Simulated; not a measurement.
Q: The table gives one normalised radial function P(r) = r R(r) (large component) of Rn4+ in [Hg] 6p2 (r in bohr). All-electron calculation, Dirac Kohn-Sham, Slater X-alpha with alpha = 0.867, spin-unpolarised, spherical densities, point nucleus; open shells are shared between the two j in proportion to 2j + 1. Program: a radial shooting solver on a logarithmic mesh with Libxc functionals.

r	P
0.0005846	0.0003
0.0009077	0.0008
0.001421	0.0017
0.002206	0.0039
0.003453	0.0086
0.005361	0.0182
0.008391	0.0373
0.01303	0.0694
0.02039	0.1142
0.03166	0.1462
0.04956	0.1041
0.07695	-0.0581
0.1204	-0.2029
0.187	-0.0161
0.2927	0.2871
0.4545	-0.0290
0.7113	-0.4426
1.104	0.1060
1.729	0.8006
2.684	0.5834
4.201	0.1159
6.523	0.0046

Which n and l does it have? It may be an empty orbital.

A: n = 6, l = 1: the number of nodes gives n - l - 1 = 4, the rise at small r points to l (this Dirac orbital starts as r^gamma with gamma = sqrt((l + 1)^2 - (Z/c)^2) = 1.90; the j = 3/2 orbital of l + 1 starts with the same power, but with a smaller coefficient, and then steepens), and the extent must fit the shell. The curve is that of 6p3/2; the two j differ most near the nucleus, where j = l - 1/2 has the larger amplitude, and in heavy atoms j = l - 1/2 is also the more compact. 6p3/2: eigenvalue -45.198 eV, 4 radial nodes at r = 0.0675, 0.191, 0.445, 1.05 bohr, <r> = 2.09 bohr, 90 % of the charge inside 2.96 bohr.

Time and hardware: the run behind this needed 0.17 s of wall time on one thread (processor not recorded).
